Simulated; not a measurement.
Cl2+, 15 electrons, occupied as [He] 2s2 2p5 3s2 3p4 (not the ground configuration). Calculated with a radial shooting solver on a logarithmic mesh with Libxc functionals: scalar-relativistic Kohn-Sham, r2SCAN, spin-polarised, spherical densities, finite nucleus; open shells are filled with parallel spins first; meta-GGA in the generalised Kohn-Sham scheme; Fermi nuclear charge, rms radius 3.3654 fm.

Normalised radial functions P(r) = r R(r), r in bohr:

| r | 2p down | 3s up | 3p up |
|---|---|---|---|
| 0.006798 | 0.0073 | 0.0857 | 0.0025 |
| 0.009666 | 0.0143 | 0.1155 | 0.0049 |
| 0.01385 | 0.0282 | 0.1531 | 0.0097 |
| 0.0197 | 0.0539 | 0.1950 | 0.0185 |
| 0.02801 | 0.1012 | 0.2361 | 0.0347 |
| 0.04015 | 0.1874 | 0.2640 | 0.0641 |
| 0.05709 | 0.3292 | 0.2555 | 0.1123 |
| 0.08183 | 0.5540 | 0.1803 | 0.1877 |
| 0.1164 | 0.8552 | 0.0192 | 0.2858 |
| 0.1668 | 1.2064 | -0.2200 | 0.3893 |
| 0.2371 | 1.4782 | -0.4337 | 0.4375 |
| 0.3372 | 1.5190 | -0.4602 | 0.3478 |
| 0.4833 | 1.2241 | -0.1520 | 0.0488 |
| 0.6872 | 0.7199 | 0.4036 | -0.3955 |
| 0.985 | 0.2705 | 0.8822 | -0.7954 |
| 1.401 | 0.0610 | 0.9019 | -0.8712 |
| 2.007 | 0.0062 | 0.5274 | -0.5947 |
| 2.854 | 0.0002 | 0.1712 | -0.2436 |
| 4.059 | 0.0000 | 0.0253 | -0.0519 |

2p down: eigenvalue -244.41 eV, 0 radial nodes, <r> = 0.395 bohr, 90 % of the charge inside 0.652 bohr. 3s up: eigenvalue -51.382 eV, 2 radial nodes at r = 0.120, 0.537 bohr, <r> = 1.37 bohr, 90 % of the charge inside 2.03 bohr. 3p up: eigenvalue -36.765 eV, 1 radial node at r = 0.505 bohr, <r> = 1.48 bohr, 90 % of the charge inside 2.25 bohr.

Cost: the calculation behind this took 0.17 s of wall time on one thread (processor not recorded).
